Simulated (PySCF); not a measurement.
C₂H₇N₂, SMILES [NH]CCN, multiplicity 2.

The structure is a stationary point at PBE0-D3(BJ)/def2-SVP. The isomer is the one that the SMILES or the coordinates give; other isomers of the formula were not compared. Other conformers were not sampled.

Level of theory: TDA-M06-2X/def2-SVPD run with PySCF 2.14.0.

Vertical excitations. The molecule is in vacuum.

```json
[
 {"state": "root 1", "energy (eV)": "1.74", "λ (nm)": "713", "f": "0.001", "main pairs": "β HOMO−1→LUMO 68 %, β HOMO→LUMO 23 %"},
 {"state": "root 2", "energy (eV)": "5.10", "λ (nm)": "243", "f": "0.000", "main pairs": "β HOMO→LUMO 73 %, β HOMO−1→LUMO 24 %"},
 {"state": "root 3", "energy (eV)": "5.88", "λ (nm)": "211", "f": "0.001", "main pairs": "β HOMO−4→LUMO 47 %, β HOMO−2→LUMO 30 %, β HOMO−3→LUMO 11 %"},
 {"state": "root 4", "energy (eV)": "6.42", "λ (nm)": "193", "f": "0.000", "main pairs": "α HOMO→LUMO 34 %, α HOMO→LUMO+1 7 %, β HOMO→LUMO+1 39 %, β HOMO→LUMO+2 8 %"},
 {"state": "root 5", "energy (eV)": "6.61", "λ (nm)": "188", "f": "0.011", "main pairs": "α HOMO→LUMO 44 %, β HOMO→LUMO+1 36 %"},
 {"state": "root 6", "energy (eV)": "7.10", "λ (nm)": "175", "f": "0.018", "main pairs": "β HOMO−2→LUMO 51 %, β HOMO−3→LUMO 19 %, β HOMO−4→LUMO 8 %"},
 {"state": "root 7", "energy (eV)": "7.21", "λ (nm)": "172", "f": "0.003", "main pairs": "α HOMO−1→LUMO+1 45 %, α HOMO−1→LUMO 24 %, α HOMO→LUMO+1 15 %"},
 {"state": "root 8", "energy (eV)": "7.30", "λ (nm)": "170", "f": "0.006", "main pairs": "β HOMO→LUMO+2 43 %, β HOMO−1→LUMO+1 15 %, β HOMO−1→LUMO+2 15 %, β HOMO→LUMO+1 10 %"},
 {"state": "root 9", "energy (eV)": "7.55", "λ (nm)": "164", "f": "0.041", "main pairs": "β HOMO−3→LUMO 60 %, β HOMO−4→LUMO 22 %"},
 {"state": "root 10", "energy (eV)": "7.58", "λ (nm)": "164", "f": "0.001", "main pairs": "α HOMO→LUMO+2 23 %, α HOMO→LUMO+1 9 %, β HOMO→LUMO+3 36 %"}
]
```
Unrestricted roots are not spin-pure.
